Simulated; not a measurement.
The polonium ion Po56+, configuration [Ar] 3d10.

All-electron calculation, non-relativistic Kohn-Sham, TPSS, spin-polarised, spherical densities, point nucleus; meta-GGA in the generalised Kohn-Sham scheme; relativity is left out, which matters for an element this heavy. Program: a radial shooting solver on a logarithmic mesh with Libxc functionals.

Energy parts (hartree):
part                       energy
total                 -18186.0025
kinetic                18184.3862
electron-nucleus      -39141.1726
Hartree                 3025.2011
exchange-correlation    -254.4172

Orbitals (lengths in bohr, moments of r in powers of bohr; r(max) is where P^2 peaks):
orbital  occ.  eigenvalue (hartree)      <r>   r(max)
1s          2             -3173.700  0.01801  0.01196
2s          2             -634.0654  0.07546  0.06475
2p          6             -615.8488  0.06371  0.05019
3s          2             -234.3712   0.1850   0.1740
3p          6             -225.9817   0.1755   0.1632
3d         10             -210.7998   0.1523   0.1274

The highest occupied level is 3d at -5736.2 eV. For comparison, the ionisation energy in NIST's Atomic Spectra Database is 5785 eV (theoretical). In exact Kohn-Sham theory the highest level is minus the ionisation energy; the functional's error, spin-orbit coupling or QED terms that a run lacks, the filling of open shells and the uncertainty of a tabulated value can all part the two. Summed over all electrons, <r^2> = 0.6026 bohr^2, which gives a Langevin (diamagnetic) susceptibility term of -0.477 x 10^-6 cm^3/mol. The density falls to 0.001 e/bohr^3 at r = 0.58 bohr. The electron density at the nucleus is 4.243e+05 e/bohr^3.

Time and hardware: the calculation behind this needed 0.09 s on one thread (processor not recorded).
